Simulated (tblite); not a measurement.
All values are computed: GFN2-xTB (tblite) harmonic vibrations without scaling, gas phase. Errors from tens to a few hundred cm⁻¹ against measured bands are possible. Modes of hydrogen on silicon can be 10 to 20 % off. One conformer each. Open shells enter through the occupations alone, without spin polarisation, and single modes of such species can be off by tens of per cent. Thermal functions are those of the rigid rotor and harmonic oscillator, without mixing of conformers.

**Question.** Order these by their zero-point energy, highest first (kJ/mol).
A. `C[C@@H]1[SiH2][C@@H](C#N)[Si@@H]1CCl`
B. `N#C[Si@@H]1CC[C@@H](Cl)[SiH2]C1`
C. `FC1=C[CH][CH+]C(F)=C1` [radical]
D. `C=C[C@@]([SiH3])(C#N)[C@H]([SiH3])Cl`

**Answer.** B (352.1), A (348.4), D (326.0), C (207.2).

```csv
SMILES,atoms,mass (u),symmetry number,modes under 300 cm⁻¹,ZPE (kJ/mol),S translation (J/(mol K)),S rotation,S vibration,S spin,S,Cp
N#C[Si@@H]1CC[C@@H](Cl)[SiH2]C1,19,175.00,1,9,352.1,173.3,127.5,143.8,0.0,444.6,188.0
C[C@@H]1[SiH2][C@@H](C#N)[Si@@H]1CCl,19,175.00,1,9,348.4,173.3,128.0,158.8,0.0,460.1,195.1
C=C[C@@]([SiH3])(C#N)[C@H]([SiH3])Cl,19,175.00,1,11,326.0,173.3,127.6,169.9,0.0,470.7,205.9
FC1=C[CH][CH+]C(F)=C1,12,114.03,2,2,207.2,167.9,111.8,52.3,5.8,337.7,113.5
```

Entropies and Cp are for 298.15 K and 1 bar.

Time and hardware: 4 timed runs behind this (GFN2-xTB harmonic vibrations; inputs of 12 to 19 atoms) took 0.31 to 1.9 s of wall time each, on one thread of Arm Neoverse N1 or Arm Neoverse V1. The hosts were shared with other jobs.
